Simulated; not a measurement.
All-electron atom: the thulium ion Tm3+ in [Xe] 4f12 (the NIST ground configuration).

All-electron calculation, scalar-relativistic Kohn-Sham, r2SCAN, spin-unpolarised, spherical densities, finite nucleus; meta-GGA in the generalised Kohn-Sham scheme; Fermi nuclear charge, rms radius 5.2256 fm. Program: a radial shooting solver on a logarithmic mesh with Libxc functionals.

Energy parts (Ry):
| part | energy |
|---|---|
| total | -27131.5383 |
| kinetic | 29486.2436 |
| electron-nucleus | -66523.2672 |
| Hartree | 10474.6634 |
| exchange-correlation | -569.1781 |

Orbitals (lengths in bohr, moments of r in powers of bohr; r(90%) holds 90 % of the orbital's charge):
| orbital | occ. | eigenvalue (Ry) | r(90%) | <r^2> | <1/r> | <r> |
|---|---|---|---|---|---|---|
| 1s | 2 | -4365.260 | 0.0363 | 0.0005487 | 79.07 | 0.02001 |
| 2s | 2 | -740.2830 | 0.131 | 0.008514 | 18.44 | 0.08486 |
| 2p | 6 | -653.6903 | 0.123 | 0.006948 | 16.97 | 0.07542 |
| 3s | 2 | -168.9776 | 0.324 | 0.05567 | 6.817 | 0.2207 |
| 3p | 6 | -142.6257 | 0.329 | 0.05617 | 6.351 | 0.2201 |
| 3d | 10 | -110.0588 | 0.311 | 0.04689 | 6.008 | 0.1999 |
| 4s | 2 | -35.63455 | 0.714 | 0.2795 | 2.869 | 0.4977 |
| 4p | 6 | -26.92783 | 0.767 | 0.3169 | 2.625 | 0.5278 |
| 4d | 10 | -15.30946 | 0.857 | 0.3775 | 2.321 | 0.5703 |
| 5s | 2 | -6.27561 | 1.74 | 1.647 | 1.093 | 1.211 |
| 5p | 6 | -4.20166 | 2.05 | 2.236 | 0.9244 | 1.406 |
| 4f | 12 | -2.61682 | 1.28 | 0.7264 | 1.752 | 0.7467 |

The highest occupied level is 4f at -35.604 eV. The density falls to 0.001 e/bohr^3 at r = 3.08 bohr. Summed over all electrons, <r^2> = 32.64 bohr^2, which gives a Langevin (diamagnetic) susceptibility term of -25.8 x 10^-6 cm^3/mol. The electron density at the nucleus is 1.002e+06 e/bohr^3 (large components only). For comparison, the ionisation energy in NIST's Atomic Spectra Database is 42.41 eV (semi-empirical). In exact Kohn-Sham theory the highest level is minus the ionisation energy, but local and semilocal functionals leave it too shallow, through self-interaction and a potential that decays too fast; potentials with the right tail come closer.

Beside tabulated values, note that spin-unpolarised runs miss the spin-polarisation part of the exchange energy of open shells.

Run time: the run behind this took 0.17 s (wall time) on one thread (processor not recorded).
